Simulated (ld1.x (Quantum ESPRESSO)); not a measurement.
terbium (Tb): PAW pseudisation with PBEsol, scalar-relativistic reference atom.

ld1.x (Quantum ESPRESSO) 7.5 input, shortened:

```
&input
   title='Tb', zed=65., rel=1, dft='PBESOL', iswitch=3,
   config='[Xe] 4f9 5d0 6s0 6p0'
 /
 &inputp
   pseudotype=3, lpaw=.true., tm=.true., lloc=-1, rcloc=0.50,
   nlcc=.true., new_core_ps=.true.,
   which_augfun='BESSEL', rmatch_augfun=0.65
 /
8
6S  1  0   0.00   0.00  3.35  3.55  0.0
6S  1  0   0.00  -0.35  3.35  3.55  0.0
5P  2  1   6.00   0.00  2.35  2.80  0.0
6P  3  1   0.00   0.00  2.35  2.80  0.0
5D  3  2   0.00   0.00  0.55  0.65  0.0
5D  3  2   0.00  -0.60  0.55  0.65  0.0
4F  4  3   9.00   0.00  1.00  1.10  0.0
4F  4  3   0.00  -0.85  1.00  1.10  0.0
 &test
   configts(1)='4f9 5p6 5d0 6s0 6p0'
 /
```

All-electron outer shells of the reference configuration (PBEsol, scalar-relativistic, ld1.x):

```
shell  level (eV)  outermost node (bohr)  outermost maximum (bohr)
   4d     -160.56                   0.26                      0.55
   5s      -61.46                   0.64                      1.18
   5p      -38.72                   0.69                      1.35
   4f      -16.85                      –                      0.56
   6s      -14.15                   1.58                      3.08
   5d      -13.52                   0.78                      1.94
   6p       -9.90                   1.88                      3.81
```

Q: Does the generator finish with these settings?

A: No. ld1.x (Quantum ESPRESSO) 7.5 stopped with "compute_chi: chi too large beyond r_c": the function χ = (ε − T − V_loc)φ does not vanish beyond the cutoff radius. The 5d radius of 0.65 bohr lies inside the outermost node of the all-electron wave at 0.78 bohr.

Time and hardware: the calculation behind this lasted 0.14 s of wall time on one thread (processor not recorded).
